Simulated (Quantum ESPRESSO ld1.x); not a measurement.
The uranium ion U65+, 27 electrons, occupied as [Ar] 3d9. Method: scalar-relativistic Kohn-Sham, LDA (Slater exchange, Perdew-Zunger correlation), spin-polarised, spherical densities, point nucleus; open shells are filled with parallel spins first; computed with ld1.x of Quantum ESPRESSO 7.5. Some entries of the table are withheld. Estimate them.

| orbital | occ. | eigenvalue (hartree) | <1/r> (bohr^-1) |
|---|---|---|---|
| 1s up | 1 | -4423.04 | 123.0 |
| 1s down | 1 | -4423.04 | 123.0 |
| 2s up | 1 | -952.922 | 29.05 |
| 2s down | 1 | -952.729 | 29.05 |
| 2p up | 3 | -818.116 | 24.22 |
| 2p down | 3 | -817.947 | 24.22 |
| 3s up | 1 | -346.839 | 10.98 |
| 3s down | 1 | -346.611 | 10.98 |
| 3p up | 3 | (1) | 9.636 |
| 3p down | 3 | (2) | 9.632 |
| 3d up | 5 | -278.176 | 8.943 |
| 3d down | 4 | -277.908 | 8.940 |
| 4s up | 0 | -175.083 | 5.506 |
| 4s down | 0 | -175.000 | 5.503 |
| 4p up | 0 | -160.457 | (3) |
| 4p down | 0 | -160.379 | (4) |

Answer. 
(1) 3p up eigenvalue (hartree): -308.836
(2) 3p down eigenvalue (hartree): -308.616
(3) 4p up <1/r> (bohr^-1): 4.990
(4) 4p down <1/r> (bohr^-1): 4.987

Time and hardware: the calculation behind this needed 0.68 s on one thread (processor not recorded).
